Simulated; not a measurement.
Geometry optimisation, RKS PBE/def2-SVP.

Input file:

```yaml
crystal:
  periodic: [false, false, false]
  atoms:
    - { symbol: C, position_ang: [-0.3029, -0.8245, 2.3353] }
    - { symbol: Al, position_ang: [1.2217, -0.5107, 1.1394] }
    - { symbol: F, position_ang: [2.8016, -1.1639, 1.5968] }
    - { symbol: Si, position_ang: [1.0407, 0.6645, -0.8995] }
    - { symbol: C, position_ang: [-0.4633, -0.1259, -1.8769] }
    - { symbol: C, position_ang: [-0.7879, 1.2341, -1.3153] }
    - { symbol: H, position_ang: [-1.2173, -0.3106, 1.8629] }
    - { symbol: H, position_ang: [-0.4908, -1.8492, 2.4508] }
    - { symbol: H, position_ang: [-0.1546, -0.2936, 3.3522] }
    - { symbol: H, position_ang: [2.0475, 0.9645, -1.8224] }
    - { symbol: H, position_ang: [-0.338, -0.135, -2.9396] }
    - { symbol: H, position_ang: [-0.9632, -0.9457, -1.3247] }
    - { symbol: H, position_ang: [-1.5399, 1.2318, -0.4708] }
    - { symbol: H, position_ang: [-0.8665, 2.035, -2.0591] }
basis:
  gaussian: { orbitals: def2-SVP }
hamiltonian:
  xc: pbe
relax:
  f_tol: 0.015
  max_steps: 40
```

Command:

```bash
$ dft run input.yaml --threads 2 --pin off --max-ram 3072MiB --backend cpu --events-out ev --progress --plain --runs-dir out
```

Question: Where does it end, and by what steps?

Answer: The forces met the threshold. The force dipped under the threshold on the way, but the program's further checks kept it going. After 11 steps the energy has fallen by 0.527 eV; F3 moved furthest, 0.56 Å.

```csv
step,energy less start (eV),largest force component (eV/Å),accepted
0,0.0000,3.578,yes
1,-0.4177,0.997,yes
2,-0.4915,0.281,yes
3,-0.5061,0.299,yes
4,-0.5166,0.113,yes
5,-0.5226,0.052,yes
6,-0.5247,0.139,yes
7,-0.5261,0.043,yes
8,-0.5266,0.033,yes
9,-0.5269,0.012,yes
10,-0.5271,0.023,yes
11,-0.5271,0.009,yes
```

```xyz
14
Properties=species:S:1:pos:R:3
C -0.276 -0.955 2.415
Al 1.206 -0.460 1.238
F 2.774 -0.656 1.836
Si 0.962 0.413 -0.988
C -0.627 -0.065 -1.954
C -0.670 1.340 -1.397
H -1.272 -0.831 1.941
H -0.179 -2.013 2.738
H -0.259 -0.336 3.338
H 2.090 0.806 -1.898
H -0.504 -0.179 -3.045
H -1.302 -0.817 -1.514
H -1.373 1.546 -0.573
H -0.582 2.178 -2.108
```

Whether the end is a true minimum wasn't checked by a vibrational analysis.

Time of the run: 71 s on 2 threads of Arm Neoverse N1, with other jobs on the host, peak memory 0.17 GiB.
